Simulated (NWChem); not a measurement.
```
            SMILES           formula  geometry optimised at
-  ---------------  ----------------  ---------------------
A    [Pb]([F])[Cl]    PbClF, singlet          PBE0/def2-SVP
B    C[O][Ge][NH2]  CH5GeNO, singlet    PBE-D3(BJ)/def2-SVP
C    [Cl][Pb][NH2]  PbNH2Cl, singlet          PBE0/def2-SVP
D  [GeH3][O][SiH3]           GeSiH6O    PBE-D3(BJ)/def2-SVP
```

### Question
Rank by dipole moment, lowest first, as NWChem gives it at LDA (Slater exchange, PW92)/def2-SVP; def2 core potentials past Kr. Flexible species stand in one conformer each, which need not be the lowest.

### Answer
D (1.23 D), B (2.70 D), C (3.57 D), A (4.00 D)
